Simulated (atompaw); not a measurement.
**LDA (PW92) PAW (atompaw) dataset for zinc, scalar-relativistic all-electron reference.**

```
Element                 : Zn (Z = 30)
Generator               : atompaw 4.2.0.5
Type                    : PAW
Functional              : LDA (PW92)
Relativity              : scalar-relativistic
Frozen core             : [Ne]
Valence charge          : 20
Reference configuration : 3s2 3p6 3d10 4s2 4p0
Partial waves           : 3s (bound): rc 0.80 bohr; 4s (bound): rc 1.30 bohr; 3p (bound): rc 0.80 bohr; 4p (bound, empty): rc 1.45 bohr; 3d (bound): rc 1.45 bohr; 3d channel at -0.15 Ry: rc 1.45 bohr
Local potential         : troulliermartins scheme with l = 3 at 0 Ry, radius 1.10 bohr
Core correction         : smooth core density matched at 1.15 bohr
Augmentation charge     : besselshape compensation charge, radius 1.35 bohr; PAW radius 1.45 bohr; waves and projectors: custom polynom vanderbiltortho
```

What the tests gave:

| Item | Value |
| --- | --- |
| Cutoffs needed | 110 Ry and 200 Ry (the cutoffs (Ry, on a coarse ladder) from which the occupation-weighted sum of valence levels, in a spherical-Bessel basis at the reference potential, stays within 10 and 1 mRy of its value at 400 Ry) |
| Ghost test | no extra level below or beside the all-electron valence levels (s, p, d, f tested) (spherical-Bessel basis up to 400 Ry, 20 bohr box) |
| Lowest eigenvalue of the overlap operator | 0.49 (p channel) |
| Overlap eigenvalues printed by atompaw (projector basis) | 0.16, 0.543, 0.67, 125, 6.98e+03, 1.94e+04 |
| Share of each valence orbital outside the PAW sphere | 3s 1 %, 4s 90 %, 3p 2 %, 4p 98 %, 3d 14 % |

Generation and tests took about 15 s on one core of a shared server CPU.
